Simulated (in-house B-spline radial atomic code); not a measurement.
**Binding energies in Cm**

NIST's tabulated ground configuration is [Rn] 5f7 6d1 7s2; each binding energy is the energy of the ion with one electron taken from that subshell, relaxed, less that of the parent. Computed with a radial B-spline atomic code at the basis-set limit: Dirac-Kohn-Sham PBE0, spherical fractional occupations, Fermi nucleus of rms radius 5.81532 fm. Energies include first-order Breit, QED and recoil terms.

Caution: exact exchange at fractional occupations of open shells leaves self-interaction of up to several eV.

| subshell | X-ray name | binding energy (eV) | -ε (eV) | relaxation (eV) |
| --- | --- | --- | --- | --- |
| 1s | K | 128533 | 128573.5 | -722.0 |
| 2s | L1 | 24474.2 | 24462.9 | -130.7 |
| 2p1/2 | L2 | 23698.4 | 23640.5 | -175.5 |
| 2p3/2 | L3 | 18979 | 18900.2 | -143.2 |
| 3s | M1 | 6295.5 | 6285.7 | -35.7 |
| 3p1/2 | M2 | 5919.9 | 5905.7 | -39.4 |
| 3p3/2 | M3 | 4822.5 | 4798.6 | -37.1 |
| 3d3/2 | M4 | 4233.9 | 4197.3 | -45.9 |
| 3d5/2 | M5 | 4017.6 | 3978.6 | -45.3 |
| 4s | N1 | 1664.8 | 1656.8 | -14.5 |
| 4p1/2 | N2 | 1490.4 | 1481.8 | -14.6 |
| 4p3/2 | N3 | 1198.2 | 1186.1 | -14.9 |
| 4d3/2 | N4 | 921.3 | 907.7 | -15.1 |
| 4d5/2 | N5 | 868.6 | 854.0 | -15.3 |
| 4f5/2 | N6 | 503.8 | 487.3 | -16.3 |
| 4f7/2 | N7 | 489.9 | 472.9 | -16.5 |
| 5s | O1 | 387.4 | 382.2 | -6.8 |
| 5p1/2 | O2 | 316.5 | 311.3 | -6.6 |
| 5p3/2 | O3 | 244.2 | 237.8 | -6.9 |
| 5d3/2 | O4 | 139 | 132.7 | -6.5 |
| 5d5/2 | O5 | 128.3 | 121.7 | -6.6 |
| 6s | P1 | 63.31 | 59.34 | -4.25 |
| 6p1/2 | P2 | 41.47 | 37.66 | -4.00 |
| 6p3/2 | P3 | 29.45 | 25.40 | -4.10 |
| 5f | - | 12.41 | 6.81 | -5.45 |
| 7s | - | 7.43 | 5.21 | -2.25 |
| 6d | - | 4.44 | 1.44 | -2.98 |

Relaxation = -ε minus the binding energy without Breit, QED and recoil terms. With a density functional, K lines can miss by some tenths of a per cent, more in light atoms.

Emission lines follow as differences of binding energies, with λ = 12398.42 eV·Å / E:

```
 line          holes  energy (eV)  wavelength (Å)
 K-L3     1s → 2p3/2     109553.9         0.11317
 K-L2     1s → 2p1/2     104834.5         0.11827
 K-M3     1s → 3p3/2     123710.4         0.10022
L3-M5  2p3/2 → 3d5/2      14961.4         0.82869
L2-M4  2p1/2 → 3d3/2      19464.5         0.63698
L1-M3     2s → 3p3/2      19651.7         0.63091
L3-M1     2p3/2 → 3s      12683.5         0.97752
L2-N4  2p1/2 → 4d3/2      22777.1         0.54434
M5-N7  3d5/2 → 4f7/2       3527.7          3.5146
M4-N6  3d3/2 → 4f5/2       3730.1          3.3239
```

**Question.** What screening constant σ does Moseley's law, E = (3/4)·13.6057 eV·(Z - σ)², need for K-L3?

**Answer.** σ = -7.62.

Moseley's non-relativistic formula needs a falling, then negative, screening constant for heavy elements, because relativity binds the 1s electron more strongly than the formula allows.

**Question.** What does it cost to remove both a 4p3/2 and a 4d5/2 electron?

**Answer.** 2101.9 eV, which is 35.1 eV more than the two single binding energies together.

**Question.** What does it cost to remove both a 5s and a 5p1/2 electron?

**Answer.** 722.95 eV, which is 18.97 eV more than the two single binding energies together.

**Question.** What does it cost to remove both a 3p1/2 and a 6p1/2 electron?

**Answer.** 5973.8 eV, which is 12.35 eV more than the two single binding energies together.

Timing: 41 timed runs behind this needed 2.9 to 4 s of wall time each (median 3.2 s), on one thread (processor not recorded).
